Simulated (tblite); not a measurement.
Species: C₇H₉NOS.
Structure used (GFN2-xTB), in Å, numbered top down from 1:
```
atom  x, y, z in Å
C1    -1.5525    2.9009   -0.8668
C2    -1.2939    1.7327   -0.8734
C3    -0.9677    0.3196   -0.8512
C4    -1.8818   -0.4474    0.1263
N5    -1.1317   -0.4219    1.3567
C6     0.1729   -0.1148    1.2266
O7     0.9894   -0.0671    2.1179
C8     0.4273    0.1108   -0.2553
S9     1.1753   -1.4366   -0.9117
C10    2.8093   -1.3088   -0.1437
H11   -1.7856    3.9235   -0.8752
H12   -1.0336   -0.0844   -1.8648
H13   -2.0359   -1.4776   -0.2182
H14   -2.8522    0.0403    0.2467
H15   -1.5302   -0.7021    2.2373
H16    1.1221    0.9264   -0.4546
H17    3.3663   -0.5029   -0.6152
H18    2.6841   -1.1235    0.9194
H19    3.3087   -2.2578   -0.3080
```

All values are computed: GFN2-xTB (tblite) harmonic vibrations without scaling, gas phase. Against measured fundamentals such values can be off by several per cent, at times by over 20. One conformer, not necessarily the lowest.

Harmonic wavenumbers (cm⁻¹): 52.1, 76.2, 118.9, 139.2, 150.2, 164.7, 193.7, 238.9, 268.3, 397.2, 428.0, 475.8, 495.9, 620.7, 626.3, 654.1, 676.7, 738.2, 740.2, 797.2, 871.1, 908.3, 956.7, 964.5, 987.4, 1027.8, 1067.6, 1094.4, 1138.3, 1159.6, 1183.7, 1195.7, 1232.2, 1277.9, 1286.1, 1321.1, 1375.1, 1442.8, 1445.7, 1472.1, 1784.8, 2292.4, 2907.0, 2955.2, 2967.5, 2979.6, 3017.6, 3034.7, 3063.2, 3398.5, 3480.0.

A = 1764, B = 870.6, C = 768.6 MHz; mass 155.040 u (most abundant isotopes); point group C1, symmetry number 1.

**Question.** What is the zero-point energy?

**Answer.** Half the sum of the wavenumbers: 31671 cm⁻¹ = 90.55 kcal/mol.

**Question.** Give the ideal-gas entropy at 350 K and 1 bar in the rigid-rotor, harmonic-oscillator model (classical rotation).

**Answer.** Translation 41.85, rotation 30.47, vibration 37.91: S = 110.2 cal/(mol K).

**Question.** And Cp and H(350 K) − H(0)?

**Answer.** Cp = 46.84 cal/(mol K), of which vibrations give 38.89 (their classical limit is 51 R = 101.3); H(350 K) − H(0) = 9.76 kcal/mol without the zero-point energy, 6.98 from vibrations.

**Question.** What must be added to the electronic energy to get the Gibbs energy at 350 K and 1 bar?

**Answer.** ZPE + [H(350 K) − H(0)] − T·S = 90.55 + 9.76 − 38.58 = 61.73 kcal/mol.

**Question.** Blend soft modes into free rotors: weight 1/[1 + (100 cm⁻¹/ν̃)⁴] for the oscillator and the rest for a rotor with moment μB/(μ + B), μ = h/(8π²ν), B = 10⁻⁴⁴ kg m². What vibrational entropy results?

**Answer.** 35.48 cal/(mol K) in place of 37.91, which changes −T·S at 350 K by +0.85 kcal/mol.

**Question.** Which modes carry the vibrational entropy at 350 K?

**Answer.** 52.1 cm⁻¹: 5.05; 76.2 cm⁻¹: 4.30; 118.9 cm⁻¹: 3.43; 139.2 cm⁻¹: 3.12; 150.2 cm⁻¹: 2.98; 164.7 cm⁻¹: 2.80 cal/(mol K); the other 45 give 16.23 together.

**Question.** How do the functions run with temperature in this model?

**Answer.** 
```json
{"T (K)": "50", "S (cal/(mol K))": "59.8", "Cp (cal/(mol K))": "13.7", "H − H(0) (kcal/mol)": "0.50", "G − H(0) (kcal/mol)": "-2.49", "ln q(vib)": "0.45"}
{"T (K)": "100", "S (cal/(mol K))": "71.5", "Cp (cal/(mol K))": "20.5", "H − H(0) (kcal/mol)": "1.36", "G − H(0) (kcal/mol)": "-5.79", "ln q(vib)": "1.74"}
{"T (K)": "298.15", "S (cal/(mol K))": "103.2", "Cp (cal/(mol K))": "41.4", "H − H(0) (kcal/mol)": "7.47", "G − H(0) (kcal/mol)": "-23.28", "ln q(vib)": "7.55"}
{"T (K)": "373.15", "S (cal/(mol K))": "113.3", "Cp (cal/(mol K))": "49.1", "H − H(0) (kcal/mol)": "10.88", "G − H(0) (kcal/mol)": "-31.40", "ln q(vib)": "9.70"}
{"T (K)": "500", "S (cal/(mol K))": "129.3", "Cp (cal/(mol K))": "60.1", "H − H(0) (kcal/mol)": "17.83", "G − H(0) (kcal/mol)": "-46.80", "ln q(vib)": "13.29"}
{"T (K)": "750", "S (cal/(mol K))": "156.6", "Cp (cal/(mol K))": "74.7", "H − H(0) (kcal/mol)": "34.83", "G − H(0) (kcal/mol)": "-82.65", "ln q(vib)": "20.02"}
{"T (K)": "1000", "S (cal/(mol K))": "179.5", "Cp (cal/(mol K))": "84.0", "H − H(0) (kcal/mol)": "54.75", "G − H(0) (kcal/mol)": "-124.75", "ln q(vib)": "26.19"}
```

q(vib) and H(0) count from the zero-point level.

Hindered rotation and anharmonicity are outside this model. Other conformers, if any are populated, would add a mixing term that is left out. The structure is chiral; the term R ln 2 for an equal mix with its mirror image is left out.

Run time: the GFN2-xTB harmonic vibrations run behind this (19 atoms in its input) needed 0.8 s on one thread of Arm Neoverse V1. The host was shared with other jobs.
